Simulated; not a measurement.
Reactions of `CB([SiH3])CF`.

Isolated molecules relaxed with PBE0-D4/def2-TZVP; ΔE leaves out vibrations. CCSD(T)/CBS adds triple-zeta CCSD(T) − MP2 to the extrapolated MP2 energy (def2 sets, frozen cores). This one scheme is used for every species. For Br, Ge outer-core shells are correlated without core-valence functions, which leaves a few kJ/mol of doubt a bond. Scalar relativity is left out up to krypton. One conformer a species, not always the lowest.

(1) Order these by ΔE at CCSD(T)/CBS, lowest first. (Best estimate.)
A. `CB([SiH3])CF` + `[SiH3][GeH2][Cl]` → `[SiH3][GeH2][SiH3]` + `CB(Cl)CF`
B. `CB([SiH3])CF` + H₂ → `CBCF` + SiH₄
C. `CB([SiH3])CF` → `CBCF` + `[SiH2]`
D. `CB([SiH3])CF` + H₂O → `OB([SiH3])CF` + CH₄
E. `CB([SiH3])CF` + `CNBBr` → `CB(Br)CF` + `CNB[SiH3]`
F. `CB([SiH3])CF` → `CB[SiH3]` + `[CH]F`
G. `CB([SiH3])CF` → `CB[SiH](C)F`
H. `CB([SiH3])CF` → `BC[SiH2]CF`

Largest T1 diagnostic: 0.018, for `[CH]F`.

Results:

(1) G (-2.27 eV), D (-1.36 eV), A (-0.76 eV), B (-0.36 eV), E (-0.16 eV), H (-0.04 eV), C (+2.29 eV), F (+4.23 eV).

Wall-clock times of runs on species here (2 to 13 atoms): PBE0-D4/def2-TZVP relaxation (18 runs), 0.15 s to 1.8 min each; PBE0-D4/def2-TZVP vibrational analysis (14 runs), 0.15 s to 3.5 min each. They ran on 2 to 4 threads of various Arm Neoverse and Intel Xeon processors (where recorded). Some hosts were shared, and the program was a development build.
